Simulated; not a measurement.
1s eigenvalue (eV) across the periodic table, neutral atoms in their NIST ground configurations, period by period with the f blocks last; some elements are not shown. Calculated with a radial shooting solver on a logarithmic mesh with Libxc functionals: scalar-relativistic Kohn-Sham, r2SCAN, spin-unpolarised, spherical densities, finite nucleus; meta-GGA in the generalised Kohn-Sham scheme; Fermi nuclear charge, rms radius of each element as measured or else 0.836 A^(1/3) + 0.57 fm.

He -16.537
Li -53.574  Be -108.64  B -183.90  C -277.53  N -389.65  O -520.36  F -669.73  Ne -837.82
Mg -1268.9  Al -1521.5  Si -1797.3  P -2096.6  S -2419.4  Cl -2765.8  Ar -3135.9
K -3539.2  Ca -3967.5  Sc -4416.5  Ti -4889.2  V -5386.1  Cr -5903.4  Mn -6453.1  Fe -7023.5  Co -7618.7  Ni -8238.8  Cu -8878.5  Zn -9554.3  Ga -10260  Ge -10992  As -11752  Se -12539  Br -13353  Kr -14194
Rb -15071  Sr -15976  Zr -17866  Nb -18851  Mo -19866  Tc -20913  Ru -21983  Rh -23086  Pd -24214  Ag -25379  Cd -26576  In -27806  Sn -29067  Sb -30360  Te -31685  I -33042  Xe -34431
Cs -35859  Ba -37321  Lu -63313  Hf -65355  Ta -67438  W -69563  Re -71731  Os -73942  Ir -76199  Pt -78497  Au -80843  Hg -83240  Tl -85687  Pb -88182  Bi -90728  Po -93323  At -95972  Rn -98669
Fr -101430  Ra -104240  Lr -153910  Rf -157810  Db -161800  Sg -165870  Bh -170040  Hs -174300
La -38814  Ce -40334  Pr -41881  Nd -43468  Pm -45089  Sm -46746  Eu -48437  Gd -50171  Tb -51929  Dy -53730  Ho -55568  Er -57444  Tm -59359  Yb -61313
Ac -107110  Th -110040  Pa -113020  U -116050  Np -119160  Pu -122310  Am -125540  Cm -128840  Bk -132200  Cf -135630  Es -139140  Fm -142710  Md -146360  No -150100

Run times: 105 timed runs behind this took 0.06 to 6 s of wall time each (median 0.17 s), on one thread (processor not recorded).
